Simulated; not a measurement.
C₂H₇GaO⁺, that is GaMe2(OH) with one electron fewer. Total charge 1; doublet. Geometry PBE0-D4/def2-SVP, that of the neutral singlet; atoms count from 1.

```xyz
11

Ga    0.138   -0.259    0.170
C    -1.005    0.666    1.463
H    -1.290    1.676    1.137
H    -0.490    0.732    2.433
H    -1.926    0.081    1.620
C     0.495    0.179   -1.713
H    -0.442    0.147   -2.294
H     1.213   -0.511   -2.179
H     0.892    1.204   -1.796
O     0.927   -1.708    0.881
H     1.487   -2.207    0.278
```

Q: Estimate the Mulliken populations from the PBE0/def2-TZVP orbitals of the program.

A: 
| atom | charge (e) | spin (α − β) |
| --- | --- | --- |
| Ga1 | 0.62 | 0.08 |
| C2 | -0.45 | 0.30 |
| H3 | 0.21 | -0.01 |
| H4 | 0.22 | 0.01 |
| H5 | 0.22 | 0.01 |
| C6 | -0.40 | 0.45 |
| H7 | 0.23 | 0.00 |
| H8 | 0.22 | 0.01 |
| H9 | 0.23 | 0.00 |
| O10 | -0.44 | 0.14 |
| H11 | 0.35 | 0.00 |
Mulliken values and Mayer orders depend strongly on the basis.

Q: Where does the spin sit?

A: Summed by element: Ga 0.08, C 0.75, H 0.02, O 0.14, of 1 unpaired in all. Largest on single atoms: C6 0.45, C2 0.30, O10 0.14.

Q: And the Mayer bond orders between bonded heavy atoms (over 0.3)?

A: Ga1–C2 0.88 (1.96 Å); Ga1–C6 0.80 (1.97 Å); Ga1–O10 1.21 (1.80 Å).
